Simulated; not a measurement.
Reactions of `CC1(O)CCCC1`.

Calculated with an electronic-structure code (gas phase, PBE0-D4/def2-TZVP geometries, no zero-point term in ΔE). CCSD(T)/CBS adds triple-zeta CCSD(T) − MP2 to the extrapolated MP2 energy (def2 sets, frozen cores). This one scheme is used for every species. Functionals use def2-TZVPP. Triplets are unrestricted, without spin–orbit coupling. For Ge outer-core shells are correlated without core-valence functions, which leaves a few kJ/mol of doubt a bond. Scalar relativity is left out up to krypton. Each species was taken in one conformer, which may not be the lowest.

| reaction | MP2/CBS(def2) (eV) | B2PLYP (eV) | r2SCAN-D4 (eV) | CCSD/CBS(def2) (eV) | CCSD(T)/CBS(def2) (eV) |
| --- | --- | --- | --- | --- | --- |
| `CC1(O)CCCC1` → `[CH2]` (triplet) + `OC1CCCC1` | 4.90 | 4.59 | 4.49 | 4.62 | 4.74 |
| `CC1(O)CCCC1` → `CCCCCC=O` | 0.53 | 0.24 | 0.38 | 0.43 | 0.44 |
| `CC1(O)CCCC1` → `CCC(=O)C(C)C` | 0.17 | -0.09 | -0.02 | 0.10 | 0.09 |
| `CC1(O)CCCC1` + H₂ → `CC1CCCC1` + H₂O | -0.86 | -0.86 | -0.75 | -0.89 | -0.84 |
| `CC1(O)CCCC1` → `C=COCCCC` | 1.25 | 0.91 | 1.01 | 1.12 | 1.11 |
| `CC1(O)CCCC1` → `CCCCC(C)=O` | 0.20 | -0.10 | -0.01 | 0.11 | 0.11 |
| `CC1(O)CCCC1` → `CCCC(=O)CC` | 0.25 | -0.04 | 0.05 | 0.16 | 0.16 |
| `CC1(O)CCCC1` → `CCC(C)C(C)=O` | 0.15 | -0.10 | -0.02 | 0.09 | 0.08 |
| `CC1(O)CCCC1` + `[OH][GeH]([OH])[SiH3]` → `[CH3][Ge]([OH])([OH])[SiH3]` + `OC1CCCC1` | -0.31 | -0.33 | -0.30 | -0.31 | -0.31 |
| `CC1(O)CCCC1` → `CC(=O)CC(C)C` | 0.13 | -0.13 | -0.06 | 0.06 | 0.06 |

Largest T1 diagnostic: 0.013, for `[OH][GeH]([OH])[SiH3]`.

Wall-clock times of runs on species here (2 to 19 atoms): PBE0-D4/def2-TZVP vibrational analysis (5 runs), 0.15 s to 1.7 min each on 2 to 4 threads, plus one NVIDIA H100 GPU for one of the runs; PBE0-D4/def2-TZVP relaxation (15 runs), 0.15 to 54 s each on 2 to 4 threads, plus one NVIDIA H100 GPU for 11 of the runs. They ran on AMD EPYC 7R13 or Intel Xeon Platinum 8488C (where recorded). Some hosts and some GPUs were shared with other jobs. The program was a development build.
